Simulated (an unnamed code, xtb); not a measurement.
## Isomers of C3H6FNSi in order of energy

3 gas-phase structures of C3H6FNSi, from a drawn sample of its isomers (lower ones may exist). Each was relaxed with GFN2-xTB:

A. `[H]/N=C\C(=C)[SiH2]F`, a singlet
B. `C=N/C=C\[SiH2]F`, a singlet
C. `[H]/N=C/C(=C)[SiH2]F`, a singlet

Task: Estimate their order in r2SCAN-D4/def2-SVP//GFN2-xTB energy at these geometries, lowest first.

Result: Calculated order at r2SCAN-D4/def2-SVP//GFN2-xTB: C (0.0), B (6.5), A (8.7) kcal/mol.

Energies above the lowest of each column, in kcal/mol; the last columns are at r2SCAN-D4/def2-SVP geometries and were run for some of them only (a dash: not run or not comparable):

| structure | GFN2-xTB | HF/STO-3G | r2SCAN-D4/def2-SVP//GFN2-xTB | r2SCAN-D4/def2-SVP | CCSD(T)/def2-SVP + ΔMP2/def2-TZVPP |
| --- | --- | --- | --- | --- | --- |
| C | 2.6 | 0.0 | 0.0 | 0.0 | 0.0 |
| B | 0.0 | 1.3 | 6.5 | 6.5 | 7.1 |
| A | 5.0 | 2.9 | 8.7 | – | – |

CCSD(T)/def2-SVP + ΔMP2/def2-TZVPP puts C lowest of those it was run on; GFN2-xTB picks B. Flexible structures stand in one conformer each, not always the lowest. Frequencies (GFN2-xTB) were run for B, C alone. ΔMP2 is the change of the MP2 energy from the smaller to the larger basis.

Programs: unnamed code, xtb 6.7.1.

Wall time of the runs with 12 atoms in the input: unnamed code (12 runs), 0.2 to 29 s each. They ran on 2 threads of Arm Neoverse V2. Each time covers all that its run computed. The hosts were shared, and the unnamed code was a development build.
